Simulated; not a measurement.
Reactions of C2H6Si2, SMILES `[SiH3]C1=C[SiH2]1`.

Program: an electronic-structure code. Geometries: PBE0-D4/def2-TZVP. ΔE: electronic, gas phase. CBS: MP2 limit from def2 TZ/QZ plus the TZ coupled-cluster correction, frozen cores. This one scheme is used for every species. Functionals use def2-TZVPP. B3LYP here is the variant with VWN-RPA as its local correlation; programs differ in this. def2 core potentials past Kr. For Ge, In, Se, Sn outer-core shells are correlated without core-valence functions, which leaves a few kJ/mol of doubt a bond. Scalar relativity is left out up to krypton. One conformer a species, not always the lowest.

| reaction | CCSD(T)/CBS(def2) (kJ/mol) |
| --- | --- |
| `[SiH3]C1=C[SiH2]1` + `C#C[SeH]` → `C#C[Se][SiH3]` + `C1=C[SiH2]1` | ? |
| `[SiH3]C1=C[SiH2]1` + H–F → `FC1=C[SiH2]1` + SiH₄ | 107 |
| `[SiH3]C1=C[SiH2]1` + `[CH2]1[S][GeH2]1` → `[SiH3][CH]1[S][GeH2]1` + `C1=C[SiH2]1` | 7 |
| `[SiH3]C1=C[SiH2]1` + `CSS[SiH3]` → `CSS[SiH2][SiH3]` + `C1=C[SiH2]1` | ? |
| `[SiH3]C1=C[SiH2]1` + `NBO` → `OBN[SiH3]` + `C1=C[SiH2]1` | -26 |
| `[SiH3]C1=C[SiH2]1` + `C[O][SnH]([Cl])[O]C` → `C[O][SnH]([Cl])[O][SiH3]` + `CC1=C[SiH2]1` | -162 |
| `[SiH3]C1=C[SiH2]1` + `[OH][In]([Cl])[Cl]` → `[SiH3][O][In]([Cl])[Cl]` + `C1=C[SiH2]1` | -80 |
| `[SiH3]C1=C[SiH2]1` + `[OH][GeH]([F])[SH]` → `[OH][GeH]([F])[S][SiH3]` + `C1=C[SiH2]1` | -42 |
| `[SiH3]C1=C[SiH2]1` + `OCF` → `FCOC1=C[SiH2]1` + SiH₄ | ? |

Task: Fill in the missing values. (Estimate.)

Result: the program gave: `[SiH3]C1=C[SiH2]1` + `C#C[SeH]` → `C#C[Se][SiH3]` + `C1=C[SiH2]1`: -44.8 kJ/mol; `[SiH3]C1=C[SiH2]1` + `CSS[SiH3]` → `CSS[SiH2][SiH3]` + `C1=C[SiH2]1`: +16.0 kJ/mol; `[SiH3]C1=C[SiH2]1` + `OCF` → `FCOC1=C[SiH2]1` + SiH₄: +73.1 kJ/mol.

Largest T1 diagnostic: 0.014, for `[OH][In]([Cl])[Cl]`.

Wall-clock times of runs on species here (2 to 13 atoms): PBE0-D4/def2-TZVPP single point (22 runs), 0.15 to 8 s each on 2 to 4 threads, plus one NVIDIA H100 GPU for 2 of the runs; PBE0-D4/def2-TZVP vibrational analysis (16 runs), 1.2 s to 3 min each on 2 to 4 threads. They ran on various AMD EPYC, Arm Neoverse and Intel Xeon processors (where recorded). Some hosts and some GPUs were shared with other jobs. The program was a development build.
